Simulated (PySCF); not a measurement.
H$_{3}$Cl$_{2}$FOSi$_{2}$ (SMILES F[Si](Cl)(Cl)O[SiH3]), singlet, geometry from GFN2-xTB; PySCF with B3LYP/6-31G, IEF-PCM(acetonitrile).

Input for PySCF:
```python
from pyscf import gto, scf, dft, solvent

mol = gto.M(
    atom='''
F     0.868964   -0.483057    1.598433
Si    0.470421    0.091522    0.152323
Cl    1.468812   -0.966600   -1.197314
Cl    0.852872    2.036198    0.143177
O    -1.097868   -0.130112   -0.006412
Si   -2.591504   -0.801983    0.083045
H    -2.490564   -2.106673   -0.564509
H    -3.412158    0.156141   -0.648618
H    -2.908476   -0.897763    1.503707
''',
    basis='6-31g',
    charge=0,
    spin=0,
    verbose=4,
)

mf = dft.RKS(mol)
mf.xc = 'b3lyp'
mf = mf.PCM()
mf.with_solvent.method = 'IEF-PCM'
mf.with_solvent.eps = 35.688
mf.with_solvent.vdw_scale = 1.4
mf.kernel()
```

The log (banner, timings and long lists left out):

```
PySCF version 2.14.0

[INPUT] verbose = 4
[INPUT] num. atoms = 9
[INPUT] num. electrons = 82
[INPUT] charge = 0
[INPUT] spin (= nelec alpha-beta = 2S) = 0
[INPUT] symmetry False subgroup None
[INPUT] Mole.unit = angstrom
[INPUT] Symbol           X                Y                Z      unit          X                Y                Z       unit  Magmom
[...]
nuclear repulsion = 556.402331709551
number of shells = 44
number of NR pGTOs = 240
number of NR cGTOs = 76
basis = 6-31g
ecp = {}

******** <class 'pyscf.solvent._attach_solvent.PCMRKS'> ********
method = PCMRKS
initial guess = minao
damping factor = 0
level_shift factor = 0
DIIS = <class 'pyscf.scf.diis.CDIIS'>
diis_start_cycle = 1
diis_space = 8
diis_damp = 0
SCF conv_tol = 1e-09
SCF conv_tol_grad = None
SCF max_cycles = 50
direct_scf = True
direct_scf_tol = 1e-13
XC library pyscf.dft.libxc version 7.1.2
    S. Lehtola, C. Steigemann, M. J. T. Oliveira, and M. A. L. Marques,  SoftwareX 7, 1–5 (2018)
XC functionals = b3lyp
    P. J. Stephens, F. J. Devlin, C. F. Chabalowski, and M. J. Frisch,  J. Phys. Chem. 98, 11623 (1994)
radial grids:
    Treutler-Ahlrichs [JCP 102, 346 (1995); DOI:10.1063/1.469408] (M4) radial grids

becke partition: Becke, JCP 88, 2547 (1988); DOI:10.1063/1.454033
pruning grids: <function nwchem_prune>
grids dens level: 3
symmetrized grids: False
atomic radii adjust function: <function treutler_atomic_radii_adjust>
small_rho_cutoff = 0
******** <class 'pyscf.solvent.pcm.PCM'> (In testing) ********

WARN: PCM is an experimental feature. It is still in testing.
Features and APIs may be changed in the future.

lebedev_order = 29 (302 grids per sphere)
eps = 35.688
frozen = False
Set gradient conv threshold to 3.16228e-05
Initial guess from minao.
tot grids = 133888
PCM E_diel = -0.000115577928683685
Solvent Energy = -0.000115577928683685
init E= -1677.14843247373
[...]
PCM E_diel = -0.00455464076274487
Solvent Energy = -0.00455464076274487
cycle= 1 E= -1676.05907111447  delta_E= 1.09  |g|= 0.996  |ddm|= 3.05
[...]
PCM E_diel = -0.00293155008112152
Solvent Energy = -0.00293155008112152
cycle= 2 E= -1675.78426898968  delta_E= 0.275  |g|=  1.6  |ddm|= 2.48
[...]
PCM E_diel = -0.00237425859231787
Solvent Energy = -0.00237425859231787
cycle= 3 E= -1676.25884604067  delta_E= -0.475  |g|= 0.17  |ddm|= 1.54
[...]
PCM E_diel = -0.00262313750911145
Solvent Energy = -0.00262313750911145
cycle= 4 E= -1676.2667104206  delta_E= -0.00786  |g|= 0.0457  |ddm|= 0.288
[...]
PCM E_diel = -0.00251435530564341
Solvent Energy = -0.00251435530564341
cycle= 5 E= -1676.26702253725  delta_E= -0.000312  |g|= 0.0223  |ddm|= 0.0497
[...]
PCM E_diel = -0.00253418984193448
Solvent Energy = -0.00253418984193448
cycle= 6 E= -1676.2671132725  delta_E= -9.07e-05  |g|= 0.00274  |ddm|= 0.0225
[...]
PCM E_diel = -0.00253043937218186
Solvent Energy = -0.00253043937218186
cycle= 7 E= -1676.26711535787  delta_E= -2.09e-06  |g|= 0.000321  |ddm|= 0.00423
[...]
PCM E_diel = -0.00253067667246894
Solvent Energy = -0.00253067667246894
cycle= 8 E= -1676.26711538624  delta_E= -2.84e-08  |g|= 2.89e-05  |ddm|= 0.000481
[...]
PCM E_diel = -0.00253066405751697
Solvent Energy = -0.00253066405751697
cycle= 9 E= -1676.2671153865  delta_E= -2.63e-10  |g|= 9.83e-06  |ddm|= 6.53e-05
[...]
PCM E_diel = -0.00253067446880282
Solvent Energy = -0.00253067446880282
Extra cycle  E= -1676.2671153865  delta_E= 9.09e-13  |g|= 1.06e-05  |ddm|= 3.04e-05
converged SCF energy = -1676.2671153865
```
